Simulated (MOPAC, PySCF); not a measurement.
C₈H₁₀SSi, SMILES `C=C(S)c1cccc([SiH3])c1` (C–C–S–H torsion 11°, S–C–C–C torsion 39°), neutral singlet in the gas phase. 

Cartesian coordinates (Å):
SMILES: c1c(cc([SiH3])cc1)C(=C)S
```xyz
20

C     -2.4383    -1.4130     0.9818
C     -2.2091    -0.2110     0.4245
S     -3.5049     0.8870    -0.1261
C     -0.8409     0.3210     0.1901
C     -0.5377     1.6811     0.3815
C      0.7590     2.1521     0.1782
C      1.7721     1.2779    -0.2231
C      1.4987    -0.0854    -0.4322
Si     2.8511    -1.2810    -0.9657
C      0.1867    -0.5414    -0.2279
H     -3.4463    -1.8127     1.1122
H     -1.6050    -2.0186     1.3441
H     -4.5312     0.2201     0.4491
H     -1.3239     2.3657     0.7055
H      0.9819     3.2100     0.3368
H      2.7824     1.6645    -0.3825
H      3.2396    -2.1851     0.1581
H      2.3767    -2.1342    -2.0944
H      4.0521    -0.5078    -1.3945
H     -0.0629    -1.5891    -0.4156
```
Charge 0, spin multiplicity 1.

All levels are single points at this geometry (B3LYP-D3(BJ)/def2-SVP); Pople sets use spherical d functions. Orbital energies aren't observables, and empty levels follow the basis.

HF/3-21G in PySCF gives dipole (D) = 1.17.

### Question
Estimate the dipole (D) from each of these levels: ωB97X-D3(BJ)/def2-TZVP in PySCF; B3LYP/3-21G in PySCF; B3LYP/6-31G* in PySCF; SVWN5/6-31G* in PySCF; PM6 in MOPAC.

### Answer

```
level                            dipole (D)
-------------------------------  ----------
ωB97X-D3(BJ)/def2-TZVP in PySCF        0.79
B3LYP/3-21G in PySCF                   1.04
B3LYP/6-31G* in PySCF                  0.85
SVWN5/6-31G* in PySCF                  0.89
PM6 in MOPAC                           0.88
```
